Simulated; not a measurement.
Reaction (formal exchange of groups at the Al–N bond): `[NH2][Al]([OH])[F]` + `BC` → `C[BH][Al]([OH])[F]` + NH₃

Gas-phase electronic energies from the program, PBE0-D4/def2-TZVP geometries. CCSD(T)/CBS is the MP2 limit (def2-TZVPP, def2-QZVPP) plus CCSD(T) − MP2 in def2-TZVPP, frozen cores. This one scheme is used for every species. DFT in def2-TZVPP. Each species was taken in one conformer, which may not be the lowest.

CCSD(T)/CBS gives +1.14 eV.

(1) Another level gave +1.21 eV. Which?
A. ωB97M-V/def2-TZVPP
B. revPBE-D4/def2-TZVPP
C. PBE0-D4/def2-TZVPP
D. BHLYP-D4/def2-TZVPP

Largest T1 diagnostic among the species: 0.012.

## Answers

(1) D. BHLYP-D4 1.21, PBE0-D4 1.03, revPBE-D4 0.97, ωB97M-V 1.14 eV.

In def2-TZVPP, CCSD(T) changes the Hartree–Fock value by −0.18 eV (the triples alone add −0.03 eV) and MP2 changes it by −0.08 eV. From BLYP to BHLYP (50 % exact exchange), in def2-TZVPP and without D4, ΔE moves by +0.14 eV. Leaving LDA and LC-ωPBE aside and taking each functional with its dispersion term where it has one, the values, not all of them listed here, spread over 0.26 eV, from PBE-D4 to BHLYP-D4. LDA lies +0.03 eV from PBE without D4.

CCSD(T)/CBS has its own doubt, a few kJ/mol and more with outer-core shells, so smaller differences from it don't rank the levels.

Wall-clock times of runs on species here (4 to 10 atoms): revPBE-D4/def2-TZVPP single point (4 runs), 0.56 to 1.9 s each; PBE0-D4/def2-TZVP vibrational analysis (4 runs), 7.5 s to 2.7 min each. They ran on 2 to 4 threads of AMD EPYC 7R13 (where recorded). Some hosts were shared with other jobs. The program was a development build.
